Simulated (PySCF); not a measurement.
## Radial density of Lr⁸⁵⁺ (lawrencium, charge +85)

M06-L, [Ar], closed-shell 1S. All numbers are calculated (PySCF 2.14, the spin-free X2C one-electron Hamiltonian (Gaussian nucleus), in an uncontracted even-tempered set (16 s from 33 bohr⁻², ratio 2.5; 13 p from 43 bohr⁻², ratio 2.5; 4 d from 170 bohr⁻², ratio 2.7; 4 f from 250 bohr⁻², ratio 2.7)).

```json
{"r (bohr)": "0.0148", "4πr²ρ (e/bohr)": "131.2"}
{"r (bohr)": "0.0249", "4πr²ρ (e/bohr)": "174.5"}
{"r (bohr)": "0.0419", "4πr²ρ (e/bohr)": "172.0"}
{"r (bohr)": "0.0705", "4πr²ρ (e/bohr)": "74.64"}
{"r (bohr)": "0.119", "4πr²ρ (e/bohr)": "84.16"}
{"r (bohr)": "0.199", "4πr²ρ (e/bohr)": "13.83"}
{"r (bohr)": "0.335", "4πr²ρ (e/bohr)": "0.09811"}
```

Densities and radii are taken from the X2C orbitals without a picture-change correction, which distorts them close to the nucleus.

Spin-orbit coupling, which splits the p, d and f shells strongly at this Z, is absent.
